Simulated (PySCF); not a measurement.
PySCF input file for CH₅F₂NSi, SMILES FC([SiH2]N)F, M06-2X/def2-TZVP. The structure is a stationary point at ωB97X-D3(BJ)/def2-SVP. This is a generated structure with no PubChem entry under its InChIKey; it may be hypothetical. The values are those of a single conformer.

```python
import numpy as np
from pyscf import gto, scf, dft, lo
from pyscf.data import radii
from pyscf.prop.polarizability import rks as pol

mol = gto.M(
    atom='''
    N    -1.95818560   -0.58152431    0.51144144
    Si   -0.80523382    0.65399492    0.15447664
    C     0.91227899   -0.19032763    0.16226695
    F     0.88988506   -1.20336796   -0.76680536
    F     1.88465623    0.69708753   -0.20479962
    H    -2.84666292   -0.35618749    0.94438262
    H    -2.03836905   -1.39124439   -0.09525836
    H    -0.91849716    1.31800555   -1.17854502
    H    -0.87119090    1.68182725    1.22942255
    H     1.21074710   -0.63916983    1.12807813
    ''',
    basis='def2-TZVP',
    charge=0,
    spin=0,
    max_memory=1600,
    verbose=4,
)
mf = dft.RKS(mol, xc='m06-2x').density_fit(auxbasis='def2-universal-jkfit')
mf.grids.level = 4
mf.conv_tol = 1e-10
mf.max_cycle = 100
mf.kernel()
mf.analyze()

# [left out here: the lines that compute and print the populations, bond orders and multipoles]
```

Log of the run:

```
PySCF version 2.14.0

[INPUT] verbose = 4
[INPUT] num. atoms = 10
[INPUT] num. electrons = 50
[INPUT] charge = 0
[INPUT] spin (= nelec alpha-beta = 2S) = 0
[INPUT] symmetry False subgroup None
[INPUT] Mole.unit = angstrom
[INPUT] Symbol           X                Y                Z      unit          X                Y                Z       unit  Magmom
[INPUT]  1 N     -1.958185600000  -0.581524310000   0.511441440000 AA   -3.700434485067  -1.098921680677   0.966484250353 Bohr   0.0
[INPUT]  2 Si    -0.805233820000   0.653994920000   0.154476640000 AA   -1.521671386037   1.235871285657   0.291918542243 Bohr   0.0
[INPUT]  3 C      0.912278990000  -0.190327630000   0.162266950000 AA    1.723957440295  -0.359667094638   0.306640094568 Bohr   0.0
[INPUT]  4 F      0.889885060000  -1.203367960000  -0.766805360000 AA    1.681639045742  -2.274035871477  -1.449052121249 Bohr   0.0
[INPUT]  5 F      1.884656230000   0.697087530000  -0.204799620000 AA    3.561484113655   1.317304516550  -0.387015192215 Bohr   0.0
[INPUT]  6 H     -2.846662920000  -0.356187490000   0.944382620000 AA   -5.379413287755  -0.673096805096   1.784624508599 Bohr   0.0
[INPUT]  7 H     -2.038369050000  -1.391244390000  -0.095258360000 AA   -3.851959245290  -2.629070869438  -0.180012211475 Bohr   0.0
[INPUT]  8 H     -0.918497160000   1.318005550000  -1.178545020000 AA   -1.735708078591   2.490669520157  -2.227127313270 Bohr   0.0
[INPUT]  9 H     -0.871190900000   1.681827250000   1.229422550000 AA   -1.646312203213   3.178192891330   2.323271910864 Bohr   0.0
[INPUT] 10 H      1.210747100000  -0.639169830000   1.128078130000 AA    2.287980425111  -1.207855925785   2.131758712812 Bohr   0.0

nuclear repulsion = 244.159175647066
number of shells = 77
number of NR pGTOs = 287
number of NR cGTOs = 191
basis = def2-TZVP
ecp = {}


[settings echo left out]
init E= -585.404419668185
  HOMO = -0.291070344456207  LUMO = -0.0139315505223901  gap/eV = 7.54133
cycle= 1 E= -584.975333010373  delta_E= 0.429  |g|= 0.699  |ddm|= 2.24
  HOMO = -0.297333718827609  LUMO = 0.0253243830252946  gap/eV = 8.77997
cycle= 2 E= -584.954999443355  delta_E= 0.0203  |g|= 0.844  |ddm|= 0.725
  HOMO = -0.335981486028794  LUMO = 0.0276101572852156  gap/eV = 9.89383
cycle= 3 E= -585.066147079886  delta_E= -0.111  |g|= 0.0394  |ddm|= 0.357
  HOMO = -0.334963776066891  LUMO = 0.0303557657492375  gap/eV = 9.94085
cycle= 4 E= -585.066455764275  delta_E= -0.000309  |g|= 0.0164  |ddm|= 0.0332
  HOMO = -0.333966747782349  LUMO = 0.030644834508603  gap/eV = 9.92159
cycle= 5 E= -585.066500683788  delta_E= -4.49e-05  |g|= 0.0073  |ddm|= 0.0158
  HOMO = -0.334661484954626  LUMO = 0.0304638433480954  gap/eV = 9.93557
cycle= 6 E= -585.066510313011  delta_E= -9.63e-06  |g|= 0.00156  |ddm|= 0.00436
  HOMO = -0.334475141352352  LUMO = 0.0305022726381888  gap/eV = 9.93154
cycle= 7 E= -585.066510793202  delta_E= -4.8e-07  |g|= 0.000589  |ddm|= 0.00138
  HOMO = -0.334512592995913  LUMO = 0.0304936437997482  gap/eV = 9.93233
cycle= 8 E= -585.066510867223  delta_E= -7.4e-08  |g|= 8.83e-05  |ddm|= 0.000484
  HOMO = -0.334515223407205  LUMO = 0.0304920533591222  gap/eV = 9.93235
cycle= 9 E= -585.066510869163  delta_E= -1.94e-09  |g|= 4.28e-05  |ddm|= 0.000103
  HOMO = -0.334510574305333  LUMO = 0.030493234681987  gap/eV = 9.93226
cycle= 10 E= -585.066510869462  delta_E= -2.99e-10  |g|= 1.65e-05  |ddm|= 3.23e-05
  HOMO = -0.334512078228478  LUMO = 0.0304928650376165  gap/eV = 9.93229
cycle= 11 E= -585.066510869515  delta_E= -5.28e-11  |g|= 2.42e-06  |ddm|= 1.1e-05
  HOMO = -0.334511757826411  LUMO = 0.0304928355677523  gap/eV = 9.93228
Extra cycle  E= -585.066510869517  delta_E= -1.59e-12  |g|= 2.38e-06  |ddm|= 3.3e-06
converged SCF energy = -585.066510869517
**** SCF Summaries ****
Total Energy =                        -585.066510869516719
Nuclear Repulsion Energy =             244.159175647065581
One-electron Energy =                -1294.962879537401022
Two-electron Energy =                  465.737193020818665
Two-electron Coulomb Energy =          521.728711539976075
DFT Exchange-Correlation Energy =      -55.991518519157410
HOMO-LUMO gap [eV] =                     9.932280889921728
**** MO energy ****
MO #1   energy= -67.0233804694247  occ= 2
MO #2   energy= -25.2501696211734  occ= 2
MO #3   energy= -25.2497330681861  occ= 2
MO #4   energy= -14.7390386118939  occ= 2
MO #5   energy= -10.6789733824654  occ= 2
MO #6   energy= -5.5622298830916   occ= 2
MO #7   energy= -3.87302772339374  occ= 2
MO #8   energy= -3.87287777059159  occ= 2
MO #9   energy= -3.87213172831352  occ= 2
MO #10  energy= -1.38982565513339  occ= 2
MO #11  energy= -1.3350765519796   occ= 2
MO #12  energy= -0.96152823201799  occ= 2
MO #13  energy= -0.792964978282207 occ= 2
MO #14  energy= -0.649165583561858 occ= 2
MO #15  energy= -0.631948057526238 occ= 2
MO #16  energy= -0.626495004136987 occ= 2
MO #17  energy= -0.579797602821326 occ= 2
MO #18  energy= -0.562285344210681 occ= 2
MO #19  energy= -0.52778644092269  occ= 2
[...]
pop of  0 N 4pz           0.00080
pop of  0 N 3dxy          0.00151
pop of  0 N 3dyz          0.00195
pop of  0 N 3dz^2         0.00117
pop of  0 N 3dxz          0.00114
pop of  0 N 3dx2-y2       0.00045
pop of  0 N 4dxy          0.00016
pop of  0 N 4dyz          0.00008
pop of  0 N 4dz^2         0.00011
pop of  0 N 4dxz          0.00026
pop of  0 N 4dx2-y2       0.00020
pop of  0 N 4f-3          0.00029
pop of  0 N 4f-2          0.00032
pop of  0 N 4f-1          0.00024
pop of  0 N 4f+0          0.00028
pop of  0 N 4f+1          0.00019
pop of  0 N 4f+2          0.00054
pop of  0 N 4f+3          0.00025
pop of  1 Si 1s           1.99999
pop of  1 Si 2s           1.99968
pop of  1 Si 3s           1.00257
pop of  1 Si 4s           0.00427
pop of  1 Si 5s           0.00026
pop of  1 Si 2px          1.99993
pop of  1 Si 2py          1.99993
pop of  1 Si 2pz          1.99994
pop of  1 Si 3px          0.59434
pop of  1 Si 3py          0.68001
pop of  1 Si 3pz          0.84875
pop of  1 Si 4px          0.00996
pop of  1 Si 4py          0.01036
pop of  1 Si 4pz          0.01124
pop of  1 Si 5px          0.00129
pop of  1 Si 5py          0.00088
pop of  1 Si 5pz          0.00034
pop of  1 Si 6px          0.00007
pop of  1 Si 6py          0.00006
pop of  1 Si 6pz          0.00002
pop of  1 Si 3dxy         0.00823
pop of  1 Si 3dyz         0.01541
pop of  1 Si 3dz^2        0.00874
pop of  1 Si 3dxz         0.00378
pop of  1 Si 3dx2-y2      0.01004
pop of  1 Si 4dxy         0.00176
pop of  1 Si 4dyz         0.00276
pop of  1 Si 4dz^2        0.00157
pop of  1 Si 4dxz         0.00078
pop of  1 Si 4dx2-y2      0.00183
pop of  1 Si 4f-3         0.00063
pop of  1 Si 4f-2         0.00026
pop of  1 Si 4f-1         0.00121
pop of  1 Si 4f+0         0.00035
pop of  1 Si 4f+1         0.00033
pop of  1 Si 4f+2         0.00044
pop of  1 Si 4f+3         0.00058
pop of  2 C 1s            1.99995
pop of  2 C 2s            1.03219
pop of  2 C 3s            0.00586
pop of  2 C 4s            0.00200
pop of  2 C 5s            0.00027
pop of  2 C 2px           1.00877
pop of  2 C 2py           0.76997
pop of  2 C 2pz           0.89395
pop of  2 C 3px           0.00686
pop of  2 C 3py           0.00950
pop of  2 C 3pz           0.00726
pop of  2 C 4px           0.00215
pop of  2 C 4py           0.00074
pop of  2 C 4pz           0.00058
pop of  2 C 3dxy          0.00570
pop of  2 C 3dyz          0.00394
pop of  2 C 3dz^2         0.00501
pop of  2 C 3dxz          0.00288
pop of  2 C 3dx2-y2       0.00507
pop of  2 C 4dxy          0.00065
pop of  2 C 4dyz          0.00032
pop of  2 C 4dz^2         0.00016
pop of  2 C 4dxz          0.00033
pop of  2 C 4dx2-y2       0.00040
pop of  2 C 4f-3          0.00058
pop of  2 C 4f-2          0.00037
pop of  2 C 4f-1          0.00073
pop of  2 C 4f+0          0.00033
pop of  2 C 4f+1          0.00027
pop of  2 C 4f+2          0.00011
pop of  2 C 4f+3          0.00034
pop of  3 F 1s            1.99999
pop of  3 F 2s            1.84362
pop of  3 F 3s            0.00446
pop of  3 F 4s            0.00057
pop of  3 F 5s            0.00003
pop of  3 F 2px           1.95323
pop of  3 F 2py           1.73516
pop of  3 F 2pz           1.76453
pop of  3 F 3px           0.00395
pop of  3 F 3py           0.00196
pop of  3 F 3pz           0.00241
pop of  3 F 4px           0.00035
pop of  3 F 4py           0.00040
pop of  3 F 4pz           0.00037
pop of  3 F 3dxy          0.00069
pop of  3 F 3dyz          0.00301
pop of  3 F 3dz^2         0.00105
pop of  3 F 3dxz          0.00062
pop of  3 F 3dx2-y2       0.00119
pop of  3 F 4dxy          0.00007
pop of  3 F 4dyz          0.00029
pop of  3 F 4dz^2         0.00010
pop of  3 F 4dxz          0.00006
pop of  3 F 4dx2-y2       0.00012
pop of  3 F 4f-3          0.00003
pop of  3 F 4f-2          0.00005
pop of  3 F 4f-1          0.00010
pop of  3 F 4f+0          0.00004
pop of  3 F 4f+1          0.00001
pop of  3 F 4f+2          0.00011
pop of  3 F 4f+3          0.00002
pop of  4 F 1s            1.99999
pop of  4 F 2s            1.83965
pop of  4 F 3s            0.00444
pop of  4 F 4s            0.00060
pop of  4 F 5s            0.00003
pop of  4 F 2px           1.74842
pop of  4 F 2py           1.78192
pop of  4 F 2pz           1.91712
pop of  4 F 3px           0.00231
pop of  4 F 3py           0.00297
pop of  4 F 3pz           0.00298
pop of  4 F 4px           0.00039
pop of  4 F 4py           0.00044
pop of  4 F 4pz           0.00033
pop of  4 F 3dxy          0.00274
pop of  4 F 3dyz          0.00082
pop of  4 F 3dz^2         0.00101
pop of  4 F 3dxz          0.00108
pop of  4 F 3dx2-y2       0.00119
pop of  4 F 4dxy          0.00025
pop of  4 F 4dyz          0.00008
pop of  4 F 4dz^2         0.00011
pop of  4 F 4dxz          0.00011
pop of  4 F 4dx2-y2       0.00011
pop of  4 F 4f-3          0.00009
pop of  4 F 4f-2          0.00008
pop of  4 F 4f-1          0.00003
pop of  4 F 4f+0          0.00004
pop of  4 F 4f+1          0.00004
pop of  4 F 4f+2          0.00002
pop of  4 F 4f+3          0.00008
pop of  5 H 1s            0.74576
pop of  5 H 2s            0.00517
pop of  5 H 3s            0.00371
pop of  5 H 2px           0.00070
pop of  5 H 2py           0.00047
pop of  5 H 2pz           0.00115
pop of  6 H 1s            0.74655
pop of  6 H 2s            0.00540
pop of  6 H 3s            0.00375
pop of  6 H 2px           0.00035
pop of  6 H 2py           0.00081
pop of  6 H 2pz           0.00112
pop of  7 H 1s            1.11210
pop of  7 H 2s            0.00405
pop of  7 H 3s            0.00170
pop of  7 H 2px           0.00013
pop of  7 H 2py           0.00092
pop of  7 H 2pz           0.00421
pop of  8 H 1s            1.09613
pop of  8 H 2s            0.00336
pop of  8 H 3s            0.00065
pop of  8 H 2px           0.00011
pop of  8 H 2py           0.00218
pop of  8 H 2pz           0.00238
pop of  9 H 1s            0.87638
pop of  9 H 2s            0.00605
pop of  9 H 3s            0.00314
pop of  9 H 2px           0.00028
pop of  9 H 2py           0.00050
pop of  9 H 2pz           0.00094
 [note: PySCF takes these on meta-Lowdin orbitals]
 ** Mulliken atomic charges  **
charge of    0N =     -0.75196
charge of    1Si =      0.77740
charge of    2C =      0.23276
charge of    3F =     -0.31856
charge of    4F =     -0.30948
charge of    5H =      0.24304
charge of    6H =      0.24202
charge of    7H =     -0.12311
charge of    8H =     -0.10482
charge of    9H =      0.11271
Dipole moment(X, Y, Z, Debye): -2.56384, -0.21631,  1.18882
Mulliken charges [-0.6943  0.3758  0.1703 -0.2243 -0.2155  0.2605  0.2649 -0.0239 -0.0192
  0.1058] spin [0. 0. 0. 0. 0. 0. 0. 0. 0. 0.]
lowdin charges [-0.2782  0.2241 -0.541   0.1027  0.1137  0.1621  0.1642 -0.0351 -0.0288
  0.1163] spin [0. 0. 0. 0. 0. 0. 0. 0. 0. 0.]
meta_lowdin charges [-0.752   0.7774  0.2328 -0.3186 -0.3095  0.243   0.242  -0.1231 -0.1048
  0.1127] spin [0. 0. 0. 0. 0. 0. 0. 0. 0. 0.]
IAO charges [-0.8782  0.9501  0.1783 -0.3272 -0.3193  0.2758  0.2748 -0.1584 -0.1374
  0.1416] spin [0. 0. 0. 0. 0. 0. 0. 0. 0. 0.]
bond order N1-Si2: Mayer 1.125, Wiberg (Lowdin) 1.548
bond order Si2-C3: Mayer 0.929, Wiberg (Lowdin) 1.048
bond order Si2-F4: Mayer 0.017, Wiberg (Lowdin) 0.120
bond order C3-F4: Mayer 0.983, Wiberg (Lowdin) 1.683
bond order Si2-F5: Mayer 0.017, Wiberg (Lowdin) 0.108
bond order C3-F5: Mayer 1.000, Wiberg (Lowdin) 1.711
bond order N1-H6: Mayer 0.909, Wiberg (Lowdin) 0.956
bond order N1-H7: Mayer 0.904, Wiberg (Lowdin) 0.952
bond order Si2-H8: Mayer 0.956, Wiberg (Lowdin) 0.927
bond order Si2-H9: Mayer 0.961, Wiberg (Lowdin) 0.926
bond order C3-H10: Mayer 0.952, Wiberg (Lowdin) 0.893
dipole / D [-2.5638 -0.2163  1.1888] traceless quadrupole (Buckingham) / D A [[ 3.5866  0.5215  1.9157]
 [ 0.5215 -1.8217  0.4197]
 [ 1.9157  0.4197 -1.765 ]]
ESP charges [-1.0721  0.5171  0.188  -0.1881 -0.2298  0.4267  0.4141 -0.0871 -0.0751
  0.1063]
Isotropic polarizability 45.837419982
Polarizability anisotropy 4.20411600554
 [note: PySCF takes this from the diagonal elements alone, so it depends on the axes; the full anisotropy also counts the off-diagonal ones (xy 0.862, xz -1.455, yz -0.293 bohr^3) and is larger]
```

The run converged.
